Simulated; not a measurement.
The numbers below are computed, except where a source is named.
Task: All-electron atom: Hs in [Rn] 5f14 6d6 7s2. Level of theory: Dirac Kohn-Sham, PBE, spin-unpolarised, spherical densities, finite nucleus; open shells are shared between the two j in proportion to 2j + 1; Fermi nuclear charge, rms radius 5.97 fm (a radial shooting solver on a logarithmic mesh with Libxc functionals). Some entries of the table are withheld. Estimate them.

orbital  occ.  eigenvalue (eV)  r(max) (bohr)  <1/r> (bohr^-1)
1s1/2       2        -173472.9       0.005810            169.8
2s1/2       2        -34622.06        0.03715              (1)
2p1/2       2        -33673.28        0.02481            45.29
2p3/2       4        -24841.34        0.03611            27.52
3s1/2       2        -9173.033         0.1064            15.89
3p1/2       2        -8714.303        0.09709            15.89
3p3/2       4        -6597.113         0.1191            11.16
3d3/2       4        -5877.275        0.09031            11.06
3d5/2       6        -5498.998        0.09579            10.30
4s1/2       2        -2558.524         0.2356              (2)
4p1/2       2              (3)         0.2300            6.698
4p3/2       4              (4)         0.2706            5.086
4d3/2       4        -1396.939         0.2566            4.917
4d5/2       6        -1297.324         0.2673            4.647
4f5/2       6        -842.1164         0.2199            4.427
4f7/2       8        -813.2781         0.2244            4.326
5s1/2       2        -633.2514         0.4722            3.118
5p1/2       2        -536.6256         0.4779            3.013
5p3/2       4        -372.0773         0.5557            2.387
5d3/2       4        -231.0927         0.5785            2.177
5d5/2       6        -207.3411         0.6013            2.066
6s1/2       2        -103.7646         0.9561            1.346
6p1/2       2         -71.2856          1.014            1.229
5f5/2       6         -44.8501         0.6644            1.649
6p3/2       4         -40.8548          1.217           0.9560
5f7/2       8         -40.3618         0.6781            1.604
7s1/2       2              (5)          2.357           0.4574
6d3/2     2.4          -6.4071          1.540           0.6577
6d5/2     3.6          -4.4900          1.647           0.5990
7p1/2       0          -2.4501          2.938           0.3384

Result: 
(1) 2s1/2 <1/r> (bohr^-1): 44.90
(2) 4s1/2 <1/r> (bohr^-1): 6.783
(3) 4p1/2 eigenvalue (eV): -2337.068
(4) 4p3/2 eigenvalue (eV): -1743.008
(5) 7s1/2 eigenvalue (eV): -7.7274

Timing: the calculation behind this took 0.18 s (wall time) on one thread (processor not recorded).
